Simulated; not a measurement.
Ideal-gas functions of `BOB1CO1` at 600 K and 1 bar, from a frequency run at PBE0-D4/def2-TZVP.

Molar mass 69.67 g/mol, point group C1 (symmetry number 1), electronic degeneracy 1, moments of inertia 26.19, 146.548, 167.847 u Å². Harmonic wavenumbers (cm⁻¹, unscaled): 23, 165, 223, 442, 450, 662, 856, 902, 1031, 1049, 1063, 1085, 1198, 1253, 1351, 1468, 1690, 2575, 2678, 3120, 3201.

Use S(trans) = R[1.5 ln M + 2.5 ln T − 1.1517]; rotational temperatures θ = 24.2544 K / I; S(rot) = R[ln(√π/σ · √(T³/θAθBθC)) + 1.5]; for each mode x = 1.438777 ν̃/T, S = R[x/(eˣ − 1) − ln(1 − e⁻ˣ)] and H = RT x/(eˣ − 1); 1 cm⁻¹ = 0.0119627 kJ/mol; R = 8.31446 J/(mol·K).

Problem. By hand: the entropy, in J/(mol·K).

Solution. Translation 176.3. Rotation: θ = 0.9261, 0.1655, 0.1445 K, giving 112.9. Vibration, mode by mode: 32.41, 16.08, 13.62, 8.21, 8.07, 5.29, 3.66, 3.35, 2.63, 2.54, 2.47, 2.37, 1.92, 1.73, 1.43, 1.14, 0.74, 0.12, 0.10, 0.04, 0.03, in all 108.0. Electronic 0.0. Sum 397.2 J/(mol·K).

Problem. By hand: H − E and G − E in kJ/mol, counted from the electronic energy.

Solution. Zero-point energy ½ × 26485 × 0.0119627 = 158.4; thermal vibration 30.9; translation, rotation and pV give 4 RT = 20.0. H − E = 209.3 kJ/mol, and G − E = 209.3 − 600 × 397.2/1000 = -29.0 kJ/mol.

Vibration gives 27 % of the entropy, 32.4 J/(mol·K) of it from the mode under 150 cm⁻¹: soft modes count most, and the harmonic formula is weakest for them. The sum counts one conformer and one mirror image; others add a mixing term.

Wall times of runs on this molecule (9 atoms): PBE0-D4/def2-TZVP vibrational analysis, 1.8 min; PBE0-D4/def2-TZVP relaxation, 3.1 min. They ran on 2 threads of Intel Xeon at 2.6 GHz. The hosts were shared, and the program was a development build.
